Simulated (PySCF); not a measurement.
Geometries of 2 isomers of C4H8BF, from PySCF, PBE0-D3(BJ)/def2-SVP geometry optimisation, gas phase. One conformer each, no zero-point energy, no frequencies.

Question: Which is lower in electronic energy at this level?
A.
```xyz
14
angstrom
C      1.492   -1.293   -0.746
C      0.636   -0.316   -0.400
C      1.031    1.133   -0.431
B     -0.807   -0.722    0.061
C     -1.888    0.302    0.546
F     -1.120   -2.023    0.042
H      1.187   -2.343   -0.716
H      2.520   -1.084   -1.069
H      0.930    1.597    0.564
H      0.377    1.711   -1.106
H      2.069    1.274   -0.766
H     -2.849   -0.168    0.798
H     -2.061    1.074   -0.223
H     -1.520    0.848    1.432
```
B.
```xyz
14
angstrom
C     -1.212   -0.976    0.183
B     -0.271    0.269   -0.020
C     -0.834    1.730   -0.188
C      1.283    0.107   -0.065
C      1.982   -1.023    0.087
F      1.425   -2.207    0.304
H     -2.284   -0.732    0.154
H     -1.001   -1.755   -0.568
H     -0.989   -1.459    1.150
H     -1.927    1.818   -0.111
H     -0.372    2.408    0.552
H     -0.523    2.130   -1.171
H      1.918    0.986   -0.228
H      3.075   -1.104    0.054
```

Answer: A. That is `C=C(C)B(C)F`, 40.5 kcal/mol below the other.

| SMILES | atoms numbered as above | E (Eh) | relative (kcal/mol) | relative (kJ/mol) | dipole (D) |
| --- | --- | --- | --- | --- | --- |
| C=C(C)B(C)F | [CH2:1]=[C:2]([CH3:3])[B:4]([CH3:5])[F:6] | -281.46318 | 0.0 | 0.0 | 1.44 |
| CB(C)/C=C\F | [CH3:1][B:2]([CH3:3])/[CH:4]=[CH:5]\[F:6] | -281.39858 | 40.5 | 169.6 | 1.27 |

As drawn, the lower has a B–F bond, which the higher lacks.

Cost: of two timed runs behind this (PBE0-D3(BJ)/def2-SVP geometry optimisation; inputs of 14 atoms), the shorter took 71 s of wall time and the longer 82 s, on one thread of Arm Neoverse N1. The hosts were shared with other jobs.
